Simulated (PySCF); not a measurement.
All of these have the formula C3H11ClSi3. Method: PySCF, TDDFT B3LYP/def2-SVPD, vertical, gas phase, core orbitals frozen in the response. Geometries: GFN2-xTB; one conformer of each isolated species. Triplets are in the Tamm–Dancoff approximation.

Question: Rank by computed lowest singlet excitation energy, highest first.
A. `C=CC[Si@H]([SiH3])[SiH2]Cl`
B. `ClC1[SiH2]C[SiH2]C[SiH2]1`
C. `[SiH3][C@@H]1CC[Si@@H]1[SiH2]Cl`
D. `[SiH3]/C=C(\Cl)[SiH2]C[SiH3]`

Answer: B (6.10 eV), D (5.76 eV), C (5.56 eV), A (5.21 eV).

```tsv
SMILES	S1 (eV)	α (au)	HOMO (eV)	T1 (eV)	gap (eV)	S1 mainly
ClC1[SiH2]C[SiH2]C[SiH2]1	6.10	124.1	-7.58	5.51	7.22	H→L (96%)
[SiH3]/C=C(\Cl)[SiH2]C[SiH3]	5.76	132.1	-7.44	3.88	6.13	H-1→L (90%)
[SiH3][C@@H]1CC[Si@@H]1[SiH2]Cl	5.56	129.7	-7.56	5.05	6.50	H→L (94%)
C=CC[Si@H]([SiH3])[SiH2]Cl	5.21	139.8	-7.02	4.29	5.96	H→L (98%)
```

H and L stand for HOMO and LUMO.

Mean S1 by what the SMILES shows (count): single bonds only 5.83 eV (2); a double or triple bond but no aromatic ring 5.49 eV (2).

Cost: 4 timed runs behind this (TDDFT B3LYP/def2-SVPD; inputs of 18 atoms) took 61 s to 1.7 min of wall time each, on one thread of Arm Neoverse N1 or Arm Neoverse V1. The hosts were shared with other jobs.
